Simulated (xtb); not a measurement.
CH5Si, charge +1, singlet, from a rough starting geometry (a state made from the parent by changing its charge); GFN2-xTB run with xtb.

xtb was given this input:
```
$ xtb mol.xyz --gfn 2 --chrg 1 --opt vtight --json

# file mol.xyz
7

C     -0.85920208    -0.12782973    -0.06282234
Si     1.01033241     0.10787396    -0.00511958
H     -1.37432996     0.44224123    -0.75455603
H     -1.10873750    -1.18890806    -0.20095675
H     -1.26964169     0.13644256     0.90735932
H      1.60586903     1.51402181     0.03006258
H      1.93722222    -0.97812152    -0.03582502
```

The log (banner, timings and long lists left out):

```
   ID    Z sym.   atoms
    1    6 C      1
    2   14 Si     2
    3    1 H      3-7

           -------------------------------------------------
          |                Calculation Setup                |
           -------------------------------------------------

           -------------------------------------------------
          |                 G F N 2 - x T B                 |
           -------------------------------------------------

          ...................................................
          :                      SETUP                      :
          :.................................................:
          :  # basis functions                  19          :
          :  # atomic orbitals                  18          :
          :  # shells                           10          :
          :  # electrons                        12          :
          :  max. iterations                   250          :
          :  Hamiltonian                  GFN2-xTB          :
          :  restarted?                      false          :
          :  GBSA solvation                  false          :
          :  PC potential                    false          :
          :  electronic temp.          300.0000000     K    :
          :  accuracy                    1.0000000          :
          :  -> integral cutoff          0.2500000E+02      :
          :  -> integral neglect         0.1000000E-07      :
          :  -> SCF convergence          0.1000000E-05 Eh   :
          :  -> wf. convergence          0.1000000E-03 e    :
          :  Broyden damping             0.4000000          :
          :  net charge                          1          :
          :  unpaired electrons                  0          :
          ...................................................

 iter      E             dE          RMSdq      gap      omega  full diag
   1     -5.9574492 -0.595745E+01  0.123E+01    4.85       0.0  T
   2     -6.0432913 -0.858421E-01  0.117E+01    3.54       1.0  T
   3     -6.0509186 -0.762739E-02  0.799E+00    3.87       1.0  T
   4     -6.0475468  0.337189E-02  0.172E+00    3.66       1.0  T
   5     -6.0502589 -0.271214E-02  0.649E-01    4.27       1.0  T
   6     -6.0524334 -0.217452E-02  0.522E-01    3.98       1.0  T
   7     -6.0525141 -0.807024E-04  0.204E-01    4.12       1.0  T
   8     -6.0526300 -0.115892E-03  0.248E-02    4.07       1.5  T
   9     -6.0526312 -0.119680E-05  0.292E-02    4.06       1.3  T
  10     -6.0526329 -0.164869E-05  0.735E-03    4.07       5.1  T
  11     -6.0526330 -0.110044E-06  0.315E-03    4.06      12.0  T
  12     -6.0526330 -0.239749E-07  0.139E-04    4.06     272.6  T
  13     -6.0526330  0.218323E-10  0.152E-04    4.06     248.0  T

   *** convergence criteria satisfied after 13 iterations ***

         :::::::::::::::::::::::::::::::::::::::::::::::::::::
         ::                     SUMMARY                     ::
         :::::::::::::::::::::::::::::::::::::::::::::::::::::
         :: total energy              -5.962343522440 Eh    ::
         :: gradient norm              0.074982652876 Eh/a0 ::
         :: HOMO-LUMO gap              4.063601284569 eV    ::
         ::.................................................::
         :: SCC energy                -6.052632638439 Eh    ::
         :: -> isotropic ES            0.119109100671 Eh    ::
         :: -> anisotropic ES         -0.017338808974 Eh    ::
         :: -> anisotropic XC         -0.008559795208 Eh    ::
         :: -> dispersion             -0.001811494927 Eh    ::
         :: repulsion energy           0.090289115999 Eh    ::
         :: add. restraining           0.000000000000 Eh    ::
         :: total charge               1.000000000000 e     ::
         :::::::::::::::::::::::::::::::::::::::::::::::::::::

      -----------------------------------------------------------
     |                   =====================                   |
     |                        A N C O P T                        |
     |                   =====================                   |
     |               Approximate Normal Coordinate               |
     |                Rational Function Optimizer                |
      -----------------------------------------------------------
      -----------------------------------------------------------
     |                   =====================                   |
     |                        A N C O P T                        |
     |                   =====================                   |
     |               Approximate Normal Coordinate               |
     |                Rational Function Optimizer                |
      -----------------------------------------------------------

          ...................................................
          :                      SETUP                      :
          :.................................................:
          :   optimization level         verytight          :
          :   max. optcycles                   200          :
          :   ANC micro-cycles                  20          :
          :   degrees of freedom                15          :
          :.................................................:
          :   RF solver                   davidson          :
          :   write xtbopt.log                true          :
          :   linear?                        false          :
          :   energy convergence         0.1000000E-06 Eh   :
          :   grad. convergence          0.2000000E-03 Eh/α :
          :   maxmium RF displ.          1.0000000          :
          :   Hlow (freq-cutoff)         0.1000000E-01      :
          :   Hmax (freq-cutoff)         5.0000000          :
          :   S6 in model hess.         20.0000000          :
          ...................................................

generating ANC from exact Hessian ...
Using Lindh-Hessian (1995)
[...]
 * total energy  :    -5.9623435 Eh     change       -0.5291945E-10 Eh
 * total energy  :    -5.9665205 Eh     change       -0.4176936E-02 Eh
 * total energy  :    -5.9651614 Eh     change        0.1359061E-02 Eh
 * total energy  :    -5.9671458 Eh     change       -0.1984365E-02 Eh
 * total energy  :    -5.9671635 Eh     change       -0.1774804E-04 Eh
 * total energy  :    -5.9671647 Eh     change       -0.1199643E-05 Eh
 * total energy  :    -5.9671648 Eh     change       -0.9136018E-07 Eh
   *** GEOMETRY OPTIMIZATION CONVERGED AFTER 7 ITERATIONS ***
[...]
          :  -> integral neglect         0.1000000E-07      :
          :  -> SCF convergence          0.1000000E-05 Eh   :
          :  -> wf. convergence          0.1000000E-03 e    :
          :  Broyden damping             0.4000000          :
          :  net charge                          1          :
          :  unpaired electrons                  0          :
          ...................................................

 iter      E             dE          RMSdq      gap      omega  full diag
   1     -6.0506159 -0.605062E+01  0.125E-04    4.17       0.0  T
   2     -6.0506159 -0.463629E-11  0.654E-05    4.17     578.1  T
   3     -6.0506159 -0.157208E-12  0.480E-05    4.17     786.7  T

   *** convergence criteria satisfied after 3 iterations ***

         :::::::::::::::::::::::::::::::::::::::::::::::::::::
         ::                     SUMMARY                     ::
         :::::::::::::::::::::::::::::::::::::::::::::::::::::
         :: total energy              -5.967164801893 Eh    ::
         :: gradient norm              0.000071313895 Eh/a0 ::
         :: HOMO-LUMO gap              4.165695783792 eV    ::
         ::.................................................::
         :: SCC energy                -6.050615566945 Eh    ::
         :: -> isotropic ES            0.119213666139 Eh    ::
         :: -> anisotropic ES         -0.017359640171 Eh    ::
         :: -> anisotropic XC         -0.008523288503 Eh    ::
         :: -> dispersion             -0.001814246199 Eh    ::
         :: repulsion energy           0.083450765052 Eh    ::
         :: add. restraining           0.000000000000 Eh    ::
         :: total charge               1.000000000000 e     ::
         :::::::::::::::::::::::::::::::::::::::::::::::::::::

           -------------------------------------------------
          |                Property Printout                |
           -------------------------------------------------

    * Orbital Energies and Occupations

         #    Occupation            Energy/Eh            Energy/eV
      -------------------------------------------------------------
         1        2.0000           -0.9593649             -26.1056
         2        2.0000           -0.7755994             -21.1051
         3        2.0000           -0.6824931             -18.5716
         4        2.0000           -0.6769242             -18.4200
         5        2.0000           -0.6550791             -17.8256
         6        2.0000           -0.6537646             -17.7898 (HOMO)
         7                         -0.5006781             -13.6241 (LUMO)
         8                         -0.4170089             -11.3474
         9                         -0.3975554             -10.8180
        10                         -0.3785993             -10.3022
        11                         -0.3303862              -8.9903
        12                         -0.2909608              -7.9174
        13                         -0.0088031              -0.2395
        14                          0.0153062               0.4165
        15                          0.0176008               0.4789
        16                          0.1868927               5.0856
        17                          0.3898367              10.6080
        18                          0.4943482              13.4519
      -------------------------------------------------------------
                  HL-Gap            0.1530865 Eh            4.1657 eV
             Fermi-level           -0.5772213 Eh          -15.7070 eV

     #   Z          covCN         q      C6AA      α(0)
     1   6 C        3.651    -0.216    25.160     7.204
     2  14 Si       2.719     0.592   170.891    28.710
     3   1 H        0.924     0.158     1.339     1.810
     4   1 H        0.924     0.161     1.319     1.796
     5   1 H        0.924     0.156     1.352     1.818
     6   1 H        0.920     0.075     2.034     2.230
     7   1 H        0.920     0.074     2.041     2.234

 Mol. C6AA /au·bohr⁶  :        579.169018
 Mol. C8AA /au·bohr⁸  :      24805.872445
 Mol. α(0) /au        :         45.802938

Wiberg/Mayer (AO) data.
largest (>0.10) Wiberg bond orders for each atom

 ---------------------------------------------------------------------------
     #   Z sym  total        # sym  WBO       # sym  WBO       # sym  WBO
 ---------------------------------------------------------------------------
     1   6 C    3.979 --     2 Si   1.156     5 H    0.914     3 H    0.912
                             4 H    0.908
     2  14 Si   3.139 --     1 C    1.156     7 H    0.899     6 H    0.899
     3   1 H    0.975 --     1 C    0.912
     4   1 H    0.974 --     1 C    0.908
     5   1 H    0.976 --     1 C    0.914
     6   1 H    0.994 --     2 Si   0.899
     7   1 H    0.995 --     2 Si   0.899
 ---------------------------------------------------------------------------

Topologies differ in total number of bonds
Writing topology from bond orders to xtbtopo.mol

molecular dipole:
                 x           y           z       tot (Debye)
 q only:        0.841       0.095      -0.036
   full:        1.050       0.124      -0.036       2.689
molecular quadrupole (traceless):
                xx          xy          yy          xz          yz          zz
 q only:        4.561       0.921      -1.584      -0.005       0.029      -2.978
  q+dip:        5.860       1.021      -1.195      -0.021       0.073      -4.665
   full:        3.555       0.807      -2.317      -0.060      -0.035      -1.238

optimized geometry written to: xtbopt.xyz

           -------------------------------------------------
          | TOTAL ENERGY               -5.967164801893 Eh   |
          | GRADIENT NORM               0.000071313895 Eh/α |
          | HOMO-LUMO GAP               4.165695783792 eV   |
           -------------------------------------------------

normal termination of xtb
```
